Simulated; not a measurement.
Ionisation ladder of lithium, from Li I to Li III. Each ion is in the ground configuration listed by NIST, and IE = E(next ion) - E(this ion), with E = 0 for the bare nucleus. Method: Dirac Kohn-Sham, relativistic LDA (MacDonald-Vosko exchange, VWN5 correlation), spin-unpolarised, spherical densities, finite nucleus; Fermi nuclear charge, rms radius 2.444 fm; computed with a radial shooting solver on a logarithmic mesh with Libxc functionals.

species	configuration	E (hartree)	IE, Delta-SCF (eV)	<r> HOMO (bohr)	IE, NIST (eV)	kind	error (eV)
Li I	[He] 2s1	-7.33523	5.235	3.93	5.392	exp.	-0.157
Li II	[He]	-7.14285	78.134	0.585	75.640	theory	+2.494
Li III	1s1	-4.27147	116.23	0.520	122.45	theory	-6.2

Reference values: NIST Atomic Spectra Database (exp. = measured, semi-emp. = semi-empirical, theory = theoretical value adopted there). The ionisation energy per charge of the ion left behind rises most, in proportion, at Li II ([He]), from 5.235 to 39.067 eV. Spin polarisation and multiplet splitting are left out, so open shells lie too high by an amount that depends on their filling.

Beside tabulated values, note that spin-unpolarised runs miss the spin-polarisation part of the exchange energy of open shells.

Timing: 3 timed runs behind this took 0.02 to 0.03 s of wall time each, on one thread (processor not recorded).
